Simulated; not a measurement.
`C[SiH2][SiH](C)F` → `C[SiH]F`• + `C[SiH2]`• at 700 K and 1 bar (homolysis of the Si–Si bond).

Program: an electronic-structure code. Geometries: PBE0-D4/def2-TZVP. ΔE: electronic, gas phase. CCSD(T)/CBS is the MP2 limit (def2-TZVPP, def2-QZVPP) plus CCSD(T) − MP2 in def2-TZVPP, frozen cores. Open shells (•) are unrestricted, without spin–orbit coupling. Each species was taken in one conformer, which may not be the lowest.

| species | CCSD(T)/CBS energy (Eh) | H − E (kJ/mol) | S (J/(mol·K)) |
| --- | --- | --- | --- |
| `C[SiH2][SiH](C)F` | -759.55623 | 369.6 | 542.8 |
| `C[SiH]F`• | -429.34345 | 173.9 | 365.5 |
| `C[SiH2]`• | -330.08288 | 181.5 | 337.3 |

H − E and S are ideal-gas, rigid-rotor, harmonic terms from PBE0-D4/def2-TZVP, for one conformer and one mirror image of each species, with the whole ground term of open shells counted as degenerate. 1 Eh = 2625.50 kJ/mol, R = 8.31446 J/(mol·K).

Problem. By hand: ΔE, ΔH, ΔS and ΔG.

Solution. ΔE = (-429.34345) + (-330.08288) − (-759.55623) = 0.12990 Eh = 341.1 kJ/mol. Δ(H − E) = 173.9 + 181.5 − 369.6 = -14.2, so ΔH = 326.9 kJ/mol. ΔS = 365.5 + 337.3 − 542.8 = 160.0 J/(mol·K). ΔG = 326.9 − 700 × (160.0)/1000 = 214.9 kJ/mol.

Problem. By hand: the equilibrium constant, and the temperature at which ΔG would vanish if ΔH and ΔS stayed fixed.

Solution. log₁₀ K = −ΔG/(RT ln 10) = -16.0. ΔG = 0 at ΔH/ΔS = 2043 K.

The number of gas molecules changes by +1, which sets the sign of ΔS. A doubt of 5 kJ/mol in ΔE shifts log₁₀ K by 0.4 here. Other conformers and mirror images would add mixing entropy, several J/(mol·K) or more a flexible species. Modes under 60 cm⁻¹, often nearly free rotors, make the harmonic entropy too high. These are equilibria of isolated gas molecules and say nothing of rates. Largest T1 diagnostic: 0.013 (customary marks: 0.02 for closed shells, 0.045 for open ones).

Wall times of runs on species here (7 to 14 atoms): PBE0-D4/def2-TZVPP single point (3 runs), 1.9 to 3.4 s each; MP2/def2-QZVPP single point (3 runs), 9 to 14 s each; PBE0-D4/def2-TZVP relaxation (3 runs), 13 to 20 s each; CCSD(T)/def2-TZVPP single point (3 runs), 40 s to 4.3 min each; PBE0-D4/def2-TZVP vibrational analysis (3 runs), 52 s to 1.8 min each. They ran on 2 to 4 threads of AMD EPYC 9R45 (where recorded). Some hosts were shared with other jobs. The program was a development build.
